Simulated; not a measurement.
Reactions of C₂H₅NZn, SMILES `[CH3][Zn][CH]=N`.

Program: an electronic-structure code. Geometries: PBE0-D4/def2-TZVP. ΔE: electronic, gas phase. CBS: MP2 limit from def2 TZ/QZ plus the TZ coupled-cluster correction, frozen cores. This one scheme is used for every species. Functionals use def2-TZVPP. For Br, Ge outer-core shells are correlated without core-valence functions, which leaves a few kJ/mol of doubt a bond. Scalar relativity is left out up to krypton. One conformer a species, not always the lowest.

| reaction | CCSD(T)/CBS(def2) (eV) |
| --- | --- |
| `[CH3][Zn][CH]=N` + `C[CH2][GeH3]` → `[CH3][Zn][CH2][CH2][GeH3]` + `C=N` | 0.01 |
| `[CH3][Zn][CH]=N` + HBr → `[CH3][Zn][Br]` + `C=N` | ? |
| `[CH3][Zn][CH]=N` + `BC` → `B[CH2][Zn][CH3]` + `C=N` | -0.64 |
| `[CH3][Zn][CH]=N` + `BO` → `BOC=N` + `[CH3][ZnH]` | ? |
| `[CH3][Zn][CH]=N` + `C#CO` → `C#C[O][Zn][CH3]` + `C=N` | -1.18 |
| `[CH3][Zn][CH]=N` + CH₃OH → `COC=N` + `[CH3][ZnH]` | -0.33 |

Q: Fill in the missing values. (Best estimate.)

A: the program gave: `[CH3][Zn][CH]=N` + HBr → `[CH3][Zn][Br]` + `C=N`: -1.98 eV; `[CH3][Zn][CH]=N` + `BO` → `BOC=N` + `[CH3][ZnH]`: +0.13 eV.

Largest T1 diagnostic: 0.016, for `C#C[O][Zn][CH3]`.

Wall times of runs on species here: PBE0-D4/def2-TZVP vibrational analysis (13 runs), 3.5 s to 3.3 min each. They ran on 2 to 4 threads of various AMD EPYC and Arm Neoverse processors (where recorded), plus one NVIDIA H100 GPU for 2 of the runs. Some shared hosts and GPUs; development build.
